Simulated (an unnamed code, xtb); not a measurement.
## Relative energy of two isomers of CHClF2Si

Structure a is `F/C=[Si](/F)Cl`, a singlet and structure b is `F/C=[Si](\F)Cl`, a singlet. Both are isolated molecules in the gas phase, relaxed with PBE0-D3(BJ)/def2-SVP.

a (Å):

```xyz
6

C    -1.3330   -0.3645   -0.6667
Cl   -0.8419   -1.1500   -3.8952
F    -2.2829    0.5552   -0.8840
F     0.5768   -2.3341   -1.5407
Si   -0.5539   -1.2478   -1.8985
H    -1.0733   -0.5229    0.3857
```

b (Å):

```tsv
atom	x (Å)	y (Å)	z (Å)
C	0.4372	0.2501	1.0008
Cl	-2.4764	1.1581	-0.1728
F	1.5740	-0.4537	1.0653
F	-0.8075	-1.0199	-1.3665
Si	-0.7907	0.0407	-0.1608
H	0.3191	1.0170	1.7743
```

Runs give these differences E(b) − E(a): GFN2-xTB +6.71 kJ/mol; HF/STO-3G −12.05 kJ/mol (at GFN2-xTB geometries); r2SCAN-D4/def2-SVP −6.57 kJ/mol (at GFN2-xTB geometries).

Task: Estimate E(b) − E(a) at the level CCSD(T)/def2-SVP + ΔMP2/def2-TZVPP.

Result: Too close to call at this level: CCSD(T)/def2-SVP + ΔMP2/def2-TZVPP gives E(b) − E(a) = −1.32 kJ/mol.

How the difference moves with the method:

| level | geometry | E(b) − E(a) (kJ/mol) | departure from the last row (kJ/mol) | job, with rough time for the two |
| --- | --- | --- | --- | --- |
| GFN2-xTB | GFN2-xTB | +6.71 | +8.02 | optimisation |
| HF/STO-3G | GFN2-xTB | −12.05 | −10.74 | single point, 0.32 s |
| r2SCAN-D4/def2-SVP | GFN2-xTB | −6.57 | −5.25 | single point, 3.4 s |
| PBE0-D3(BJ)/def2-SVP | PBE0-D3(BJ)/def2-SVP | −1.25 | +0.07 | optimisation, 56 s |
| HF/def2-SVP | PBE0-D3(BJ)/def2-SVP | −0.77 | +0.54 | part of the CCSD(T) run |
| MP2/def2-SVP | PBE0-D3(BJ)/def2-SVP | −1.12 | +0.20 | part of the CCSD(T) run |
| CCSD(T)/def2-SVP | PBE0-D3(BJ)/def2-SVP | −0.75 | +0.56 | single point |
| CCSD(T)/def2-SVP + ΔMP2/def2-TZVPP | PBE0-D3(BJ)/def2-SVP | −1.32 |  | single point, 19 s |

As drawn, both hold the same kinds of bond in the same numbers.

The largest departure from CCSD(T)/def2-SVP + ΔMP2/def2-TZVPP is that of HF/STO-3G, 10.74 kJ/mol. The last row adds to CCSD(T) the change of the MP2 difference between the two basis sets, here −0.56 kJ/mol.

With harmonic frequencies from PBE0-D3(BJ)/def2-SVP (ideal gas, rigid rotor, one conformer each, 298.15 K, 1 atm): on the last row, ΔE + ΔZPE = −1.34 kJ/mol. A mode under 50 cm⁻¹ makes harmonic enthalpies and free energies unreliable, so none is given.

The correlated steps freeze 13 core orbitals. Programs: unnamed code, xtb 6.7.1; the last row on 1 thread of Arm Neoverse V2 on a shared host.
